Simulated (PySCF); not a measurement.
Job file and geometry (Å, from GFN2-xTB) of an NMR shielding run on SMILES C=[C](CO)[Ge@@H]1[O]C=C[S]1, C₅H₈GeO₂S, GIAO PBE0/pcSseg-1 NMR shielding, non-relativistic, gas phase (PySCF 2.14.0, density-fitted response routines); density fitting, a coarse starting grid and PySCF grid level 2 are the driver's defaults:

```
$ OMP_NUM_THREADS=1 python probes_run.py task.json out

{"job": {"kind": "nmr", "xc": "PBE0", "basis": "pcSseg-1"}, "charge": 0, "multiplicity": 1}
C     -1.213426    -1.494388     1.160643
C     -1.190942    -0.429857     0.380778
C     -2.313397     0.543876     0.201724
O     -1.866367     1.453184    -0.783616
Ge     0.386627     0.156339    -0.686785
O      1.689026    -1.111525    -0.465065
C      2.830865    -0.656854     0.088021
C      3.001781     0.612358     0.430042
S      1.686281     1.761533     0.154316
H     -0.349412    -2.133576     1.236849
H     -2.082374    -1.772524     1.738921
H     -2.520951     1.061801     1.147144
H     -3.228472     0.033646    -0.128920
H     -2.463794     2.203665    -0.853549
H      0.150791     0.180354    -2.191989
H      3.588854    -1.414429     0.232350
H      3.887912     1.018428     0.875458
```

Q: Write the output of this run.

A: 
```
coarse grid: 69768 points
cycle   1  E = -2819.7283237877  dE =  7.438e-01  |g| = 1.217e+00  |ddm| = 4.101e+00
cycle   2  E = -2819.4970507484  dE =  2.313e-01  |g| = 1.649e+00  |ddm| = 1.936e+00
cycle   3  E = -2819.8914095882  dE = -3.944e-01  |g| = 3.171e-01  |ddm| = 1.388e+00
cycle   4  E = -2819.9091168782  dE = -1.771e-02  |g| = 1.154e-01  |ddm| = 3.321e-01
cycle   5  E = -2819.9116801644  dE = -2.563e-03  |g| = 3.045e-02  |ddm| = 1.191e-01
cycle   6  E = -2819.9118904048  dE = -2.102e-04  |g| = 8.126e-03  |ddm| = 3.192e-02
cycle   7  E = -2819.9119036189  dE = -1.321e-05  |g| = 2.074e-03  |ddm| = 7.801e-03
cycle   8  E = -2819.9119044920  dE = -8.732e-07  |g| = 8.475e-04  |ddm| = 2.262e-03
final grid: 146216 points
cycle   9  E = -2819.9119615849  dE =  3.486e-07  |g| = 1.522e-03  |ddm| = 2.654e-03
cycle  10  E = -2819.9119601696  dE =  1.415e-06  |g| = 2.811e-03  |ddm| = 3.674e-03
cycle  11  E = -2819.9119621684  dE = -1.999e-06  |g| = 9.139e-05  |ddm| = 2.394e-03
cycle  12  E = -2819.9119621702  dE = -1.767e-09  |g| = 2.204e-05  |ddm| = 8.653e-05
cycle  13  E = -2819.9119621702  dE = -8.686e-11  |g| = 8.432e-06  |ddm| = 2.412e-05
converged SCF energy = -2819.9119621702

GIAO shielding tensors (ppm)
atom      isotropic    diamagn.    paramagn.     s11        s22        s33       span
  0 C       59.321     251.554    -192.233    -55.717     63.185    170.496    226.213
  1 C       21.833     266.484    -244.652    -73.959     26.762    112.694    186.653
  2 C      117.354     241.190    -123.835     92.511    104.883    154.669     62.157
  3 O      297.255     391.654     -94.399    233.265    270.620    387.880    154.615
  4 Ge    1264.998    2754.719   -1489.721   1205.380   1254.050   1335.565    130.185
  5 O      191.317     402.340    -211.023    119.749    200.896    253.305    133.556
  6 C       35.894     245.260    -209.366    -63.812     68.048    103.448    167.260
  7 C       87.910     261.975    -174.065      3.947    126.067    133.716    129.769
  8 S      609.842    1058.161    -448.319    454.597    569.064    805.864    351.267
  9 H       25.847      31.963      -6.116     22.590     23.566     31.385      8.795
 10 H       25.727      29.489      -3.762     22.916     24.729     29.535      6.619
 11 H       26.815      28.623      -1.808     22.822     26.162     31.462      8.640
 12 H       26.738      27.461      -0.723     22.184     26.384     31.646      9.461
 13 H       30.507      29.975       0.532     20.270     26.050     45.202     24.932
 14 H       24.592      27.961      -3.369     17.397     20.242     36.138     18.742
 15 H       24.701      27.755      -3.054     21.545     24.875     27.683      6.138
 16 H       26.677      30.077      -3.400     22.625     26.429     30.978      8.353
```

Relativistic effects, spin–orbit coupling among them, are left out; they matter for Ge and for the light atoms bonded to it.

Size and cost of the density-fitted run: 224 basis functions, 110 s wall time on 1 thread of an Arm Neoverse N1, shared host; peak memory 1 GiB.
